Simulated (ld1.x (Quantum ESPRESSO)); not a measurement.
# Ac: excitation energies, all-electron against RRKJ

Ac (Z = 89), norm-conserving RRKJ (Kleinman–Bylander form), made with ld1.x (Quantum ESPRESSO) 7.5 (revPBE, fully relativistic). Core [Xe] 4f14 5d10, reference 5f0 6s2 6p6 6d1 7s1 7p1. Waves: 6s (bound): rc 2.15 bohr; 6p (bound): rc 2.65 bohr; 5f (bound, empty): rc 1.35 bohr; 6d (bound): rc 3.20 bohr. Local part: the d channel. Core correction: none. rho0 = 0.02.

Open shells are filled in proportion to 2j + 1 (rel_dist='average').

Occupied shells without a wave of their own: 7p, 7s. They enter only through the test configuration that unscreens the potential.

Energies are relative to the spin-unpolarised reference configuration 5f0 6s2 6p6 6d1 7s1 7p1; without spin polarisation the order of configurations can differ from experiment. The d channel is local and has no spin–orbit splitting in the pseudo-atom.

| valence configuration | charge | ΔE all-electron (eV) | error AE − PS (meV) |
| --- | --- | --- | --- |
| 5f0 6s2 6p6 6d1 7s2 7p0 | 0 | -2.765 | +611 |
| 5f0 6s2 6p6 6d1 7s0 7p0 | +2 | 14.545 | -1217 |
| 5f0 6s2 6p6 6d2 7s0 7p0 | +1 | 4.705 | -841 |
| 5f0 6s2 6p6 6d0 7s2 7p0 | +1 | 2.298 | +862 |
| 5f0 6s2 6p6 6d1 7s1.5 7p0 | +0.5 | -0.252 | +334 |

Q: What are ΔE and the potential's error for 5f1 6s2 6p6 6d1 7s0 7p0?

A: ΔE = 7.447 eV all-electron; the error (AE − PS) is -529 meV.

Q: What are ΔE and the potential's error for 5f0 6s2 6p6 6d1 7s1 7p0?

A: ΔE = 3.428 eV all-electron; the error (AE − PS) is -46 meV.

Levels in the configuration 5f1 6s2 6p6 6d1 7s0 7p0:

| level | all-electron (eV) | pseudo (eV) |
| --- | --- | --- |
| 5f j=5/2 | -3.155 | -3.617 |
| 5f j=7/2 | -2.819 | -3.249 |
| 6s j=1/2 | -43.107 | -43.599 |
| 6p j=1/2 | -28.150 | -28.584 |
| 6p j=3/2 | -21.768 | -22.157 |
| 6d j=3/2 | -6.307 | -6.293 |
| 6d j=5/2 | -5.925 | -6.293 |

These tests converged, but a pseudo level misses the all-electron one widely, so the file describes the atom poorly there or has found another state: 5f0 6s2 6p6 6d1 7s2 7p0: empty 5f by 34.6 eV. The 7p, 7s levels have no wave, so the channel is fitted at the deeper level alone: the likely source of the large errors.

A Bessel basis up to 400 Ry misses an occupied level by 0.02 Ry, so cutoffs and ghosts were not judged. The potential misses its own reference levels by up to 0.7 eV.

The calculation behind this took 4.1 s of wall time on one thread (processor not recorded).
